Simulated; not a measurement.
**Nudged elastic band run: C₂H₉BS**

Input:

```yaml
crystal:
  periodic: [false, false, false]
  atoms:
    - { symbol: B, position_ang: [0.04884, -0.116689, 0.016372] }
    - { symbol: H, position_ang: [0.070571, -0.582725, 1.127336] }
    - { symbol: C, position_ang: [1.404303, -0.09634, -0.805051] }
    - { symbol: H, position_ang: [1.542512, -1.109239, -1.218744] }
    - { symbol: H, position_ang: [1.396436, 0.58793, -1.662977] }
    - { symbol: H, position_ang: [2.298579, 0.10695, -0.203398] }
    - { symbol: C, position_ang: [-1.347012, -0.050388, -0.731528] }
    - { symbol: H, position_ang: [-1.548113, -1.061247, -1.123923] }
    - { symbol: H, position_ang: [-2.198278, 0.194658, -0.084587] }
    - { symbol: H, position_ang: [-1.359293, 0.624911, -1.59633] }
    - { symbol: S, position_ang: [0.118148, 2.307115, 0.942549] }
    - { symbol: H, position_ang: [1.158759, 2.125916, 1.781948] }
    - { symbol: H, position_ang: [-0.795252, 2.134249, 1.919932] }
basis:
  gaussian: { orbitals: "6-31G*" }
hamiltonian:
  xc: b3lyp
  dispersion: d4
neb:
  order_check: false
  images: 5
  f_tol: 0.03
  max_iterations: 57
  final_atoms:
    - { symbol: B, position_ang: [0.0006373, 0.86930483, -0.43087814] }
    - { symbol: H, position_ang: [-0.14319609, -1.07984599, 2.60210657] }
    - { symbol: C, position_ang: [1.36516013, 0.15286933, -0.75614005] }
    - { symbol: H, position_ang: [1.26870604, -0.93833369, -0.68033457] }
    - { symbol: H, position_ang: [1.62429467, 0.35890475, -1.80664587] }
    - { symbol: H, position_ang: [2.21641169, 0.46847609, -0.14329477] }
    - { symbol: C, position_ang: [-1.37116231, 0.30024291, -0.95906004] }
    - { symbol: H, position_ang: [-1.58995927, -0.63824898, -0.42814176] }
    - { symbol: H, position_ang: [-2.23318073, 0.96200269, -0.82579129] }
    - { symbol: H, position_ang: [-1.30133464, 0.03310382, -2.02197416] }
    - { symbol: S, position_ang: [-0.08258812, 2.3923657, 0.55208823] }
    - { symbol: H, position_ang: [1.22830698, 2.54614008, 0.84423926] }
    - { symbol: H, position_ang: [-0.19189564, -0.36188055, 2.41542561] }
  initial_path:
    images:
      - { positions_ang: [[0.04884, -0.116689, 0.016372], [0.070571, -0.582725, 1.127336], [1.404303, -0.09634, -0.805051], [1.542512, -1.109239, -1.218744], [1.396436, 0.58793, -1.662977], [2.298579, 0.10695, -0.203398], [-1.347012, -0.050388, -0.731528], [-1.548113, -1.061247, -1.123923], [-2.198278, 0.194658, -0.084587], [-1.359293, 0.624911, -1.59633], [0.118148, 2.307115, 0.942549], [1.158759, 2.125916, 1.781948], [-0.795252, 2.134249, 1.919932]] }
      - { positions_ang: [[0.03278045, -0.07874633, 0.00795715], [0.05164601, -0.4017618, 1.2617665], [1.39599766, -0.05917602, -0.81018824], [1.59714355, -1.08180729, -1.15200807], [1.34265663, 0.57414991, -1.70337982], [2.25057942, 0.25070812, -0.20977252], [-1.36191155, -0.02774497, -0.75327298], [-1.68238471, -1.01340143, -0.94434183], [-2.12963359, 0.42649721, -0.21145169], [-1.30594969, 0.44805065, -1.69329157], [0.11441979, 2.22336809, 0.87186259], [0.99598947, 2.10514994, 1.85862725], [-0.51113343, 1.6998149, 1.83909223]] }
      - { positions_ang: [[0.01672091, -0.04080365, -0.0004577], [0.03272102, -0.2207986, 1.396197], [1.38769231, -0.02201205, -0.81532547], [1.6517751, -1.05437558, -1.08527215], [1.28887727, 0.56036983, -1.74378263], [2.20257984, 0.39446624, -0.21614705], [-1.37681111, -0.00510193, -0.77501796], [-1.81665643, -0.96555586, -0.76476066], [-2.06098918, 0.65833642, -0.33831639], [-1.25260638, 0.27119031, -1.79025313], [0.11069157, 2.13962119, 0.80117618], [0.83321995, 2.08438388, 1.93530649], [-0.22701487, 1.26538081, 1.75825247]] }
      - { positions_ang: [[0.00066136, -0.00286098, -0.00887255], [0.01379602, -0.0398354, 1.53062749], [1.37938697, 0.01515193, -0.82046271], [1.70640665, -1.02694386, -1.01853622], [1.2350979, 0.54658974, -1.78418545], [2.15458026, 0.53822436, -0.22252157], [-1.39171066, 0.0175411, -0.79676295], [-1.95092814, -0.91771029, -0.58517948], [-1.99234477, 0.89017564, -0.46518108], [-1.19926307, 0.09432996, -1.8872147], [0.10696336, 2.05587428, 0.73048977], [0.67045042, 2.06361781, 2.01198574], [0.0571037, 0.83094671, 1.6774127]] }
      - { positions_ang: [[0.00065334, 0.28786096, -0.14954108], [-0.03853468, -0.3865056, 1.88778718], [1.37464469, 0.06105773, -0.79902182], [1.56050645, -0.99740714, -0.90580234], [1.36483016, 0.48402808, -1.79167226], [2.17519074, 0.51497494, -0.19611264], [-1.38486121, 0.11177504, -0.85086198], [-1.83060519, -0.82455652, -0.53283358], [-2.07262342, 0.91411799, -0.58538449], [-1.23328693, 0.07392125, -1.93213452], [0.04377953, 2.16803809, 0.67102259], [0.8564026, 2.22445857, 1.62273691], [-0.02589608, 0.43333762, 1.92341701]] }
      - { positions_ang: [[0.00064532, 0.57858289, -0.29020961], [-0.09086538, -0.73317579, 2.24494688], [1.36990241, 0.10696353, -0.77758093], [1.41460625, -0.96787041, -0.79306846], [1.49456241, 0.42146641, -1.79915906], [2.19580121, 0.49172552, -0.16970371], [-1.37801176, 0.20600898, -0.90496101], [-1.71028223, -0.73140275, -0.48048767], [-2.15290208, 0.93806034, -0.70558789], [-1.26731078, 0.05351254, -1.97705434], [-0.01940429, 2.28020189, 0.61155541], [1.04235479, 2.38529933, 1.23348808], [-0.10889586, 0.03572854, 2.16942131]] }
      - { positions_ang: [[0.0006373, 0.86930483, -0.43087814], [-0.14319609, -1.07984599, 2.60210657], [1.36516013, 0.15286933, -0.75614005], [1.26870604, -0.93833369, -0.68033457], [1.62429467, 0.35890475, -1.80664587], [2.21641169, 0.46847609, -0.14329477], [-1.37116231, 0.30024291, -0.95906004], [-1.58995927, -0.63824898, -0.42814176], [-2.23318073, 0.96200269, -0.82579129], [-1.30133464, 0.03310382, -2.02197416], [-0.08258812, 2.3923657, 0.55208823], [1.22830698, 2.54614008, 0.84423926], [-0.19189564, -0.36188055, 2.41542561]] }
```

Command:

```bash
$ dft run input.yaml --threads 2 --pin off --max-ram 3072MiB --backend cpu --events-out ev --progress --plain --runs-dir out
```

Output, in part (warnings, iteration lines, the closing report on the highest movable image, with atoms numbered from 0):

```
NEB end point (image 0): max|allowed force component| = 2.348e-2 eV/Å (the criterion of neb.relax_end_points is 1.000e-2)
NEB end point (image 6): max|allowed force component| = 1.788e-2 eV/Å (the criterion of neb.relax_end_points is 1.000e-2)
NEB iter   1: max|band force component| = 4.185e0 eV/Å  barrier→ = 3.3953 eV  barrier← = 4.1094 eV  Δτ_max = 0.1984 Å  (173 SCF iters)
NEB iter   2: max|band force component| = 2.595e0 eV/Å  barrier→ = 2.5956 eV  barrier← = 3.3096 eV  Δτ_max = 0.2000 Å  (135 SCF iters)
NEB iter   3: max|band force component| = 1.472e0 eV/Å  barrier→ = 1.6446 eV  barrier← = 2.3586 eV  Δτ_max = 0.2000 Å  (131 SCF iters)
NEB iter   4: max|band force component| = 2.654e0 eV/Å  barrier→ = 1.0274 eV  barrier← = 1.7414 eV  Δτ_max = 0.1005 Å  (132 SCF iters)
NEB iter   5: max|band force component| = 7.548e-1 eV/Å  barrier→ = 0.9001 eV  barrier← = 1.6142 eV  Δτ_max = 0.2000 Å  (134 SCF iters)
NEB iter   6: max|band force component| = 6.481e-1 eV/Å  barrier→ = 0.8155 eV  barrier← = 1.5296 eV  Δτ_max = 0.2000 Å  (129 SCF iters)
NEB iter   7: max|band force component| = 5.432e-1 eV/Å  barrier→ = 0.7055 eV  barrier← = 1.4196 eV  CI = image 3  Δτ_max = 0.1982 Å  (130 SCF iters)
NEB iter   8: max|band force component| = 5.732e-1 eV/Å  barrier→ = 0.7890 eV  barrier← = 1.5031 eV  CI = image 3  Δτ_max = 0.1244 Å  (128 SCF iters)
NEB iter   9: max|band force component| = 1.975e-1 eV/Å  barrier→ = 0.7543 eV  barrier← = 1.4683 eV  CI = image 3  Δτ_max = 0.1227 Å  (131 SCF iters)
NEB iter  10: max|band force component| = 2.106e-1 eV/Å  barrier→ = 0.7458 eV  barrier← = 1.4599 eV  CI = image 3  Δτ_max = 0.0617 Å  (130 SCF iters)
NEB iter  11: max|band force component| = 1.186e-1 eV/Å  barrier→ = 0.7413 eV  barrier← = 1.4554 eV  CI = image 3  Δτ_max = 0.0616 Å  (125 SCF iters)
NEB iter  12: max|band force component| = 6.745e-2 eV/Å  barrier→ = 0.7398 eV  barrier← = 1.4539 eV  CI = image 3  Δτ_max = 0.0242 Å  (119 SCF iters)
NEB iter  13: max|band force component| = 2.970e-2 eV/Å  barrier→ = 0.7397 eV  barrier← = 1.4537 eV  CI = image 3  Δτ_max = 0.0000 Å  (240 SCF iters)
Total energy: -13732.27455595 eV, -504.6517818612 hartree
Atom 0 at    -0.033124     0.268568     0.057610 Å, force     0.003709     0.000707     0.007257 eV/Å
Atom 1 at    -0.101107    -0.345839     1.199257 Å, force     0.000922    -0.000647     0.005810 eV/Å
Atom 2 at     1.396032     0.009148    -0.580834 Å, force     0.008339    -0.008587    -0.002912 eV/Å
Atom 3 at     1.478590    -1.036095    -0.908648 Å, force     0.000330     0.001114    -0.000086 eV/Å
Atom 4 at     1.543554     0.638666    -1.467351 Å, force    -0.002765     0.003900    -0.002954 eV/Å
Atom 5 at     2.233012     0.198982     0.102113 Å, force     0.003604     0.000490     0.000339 eV/Å
Atom 6 at    -1.406688     0.048570    -0.709507 Å, force    -0.017372     0.001272    -0.004484 eV/Å
Atom 7 at    -1.515389    -1.006039    -0.994928 Å, force     0.005756    -0.002042     0.000400 eV/Å
Atom 8 at    -2.295224     0.317861    -0.125596 Å, force     0.000666    -0.000164     0.005063 eV/Å
Atom 9 at    -1.430236     0.640495    -1.632658 Å, force     0.004807     0.006007    -0.006556 eV/Å
Atom 10 at    -0.128836     2.242529     0.863608 Å, force    -0.010669     0.016888    -0.008072 eV/Å
Atom 11 at     1.184579     2.376853     1.149460 Å, force     0.003087    -0.008448    -0.001362 eV/Å
Atom 12 at    -0.134963     0.711403     1.409073 Å, force    -0.000413    -0.010489     0.007557 eV/Å
Dipole moment:     0.183286    -0.113759     0.124309 e Å
```

The run converged. A vibrational analysis at the climbing image gives one clearly imaginary mode, 899i cm⁻¹: a first-order saddle point. The orbitals stay closed-shell, which can raise the energy where a bond breaks towards radicals; this wasn't checked here.

Final band (atoms are numbered from 1 in the order of the input):

```json
{"image": "0", "path coordinate (Å)": "0.00", "energy (eV)": "0.00", "B1–H2 (Å)": "1.20", "S11–H13 (Å)": "1.35", "B1–S11 (Å)": "2.60"}
{"image": "1", "path coordinate (Å)": "0.88", "energy (eV)": "0.01", "B1–H2 (Å)": "1.21", "S11–H13 (Å)": "1.35", "B1–S11 (Å)": "2.68"}
{"image": "2", "path coordinate (Å)": "1.76", "energy (eV)": "0.14", "B1–H2 (Å)": "1.21", "S11–H13 (Å)": "1.35", "B1–S11 (Å)": "2.77"}
{"image": "3", "path coordinate (Å)": "2.64", "energy (eV)": "0.74", "B1–H2 (Å)": "1.30", "S11–H13 (Å)": "1.63", "B1–S11 (Å)": "2.13"}
{"image": "4", "path coordinate (Å)": "3.71", "energy (eV)": "-0.35", "B1–H2 (Å)": "2.23", "S11–H13 (Å)": "2.47", "B1–S11 (Å)": "1.85"}
{"image": "5", "path coordinate (Å)": "4.78", "energy (eV)": "-0.69", "B1–H2 (Å)": "3.08", "S11–H13 (Å)": "3.11", "B1–S11 (Å)": "1.82"}
{"image": "6", "path coordinate (Å)": "5.84", "energy (eV)": "-0.71", "B1–H2 (Å)": "3.61", "S11–H13 (Å)": "3.33", "B1–S11 (Å)": "1.81"}
```

The run took 6.2 min on 2 threads of AMD EPYC 7571 (shared host), peak memory 0.2 GiB.
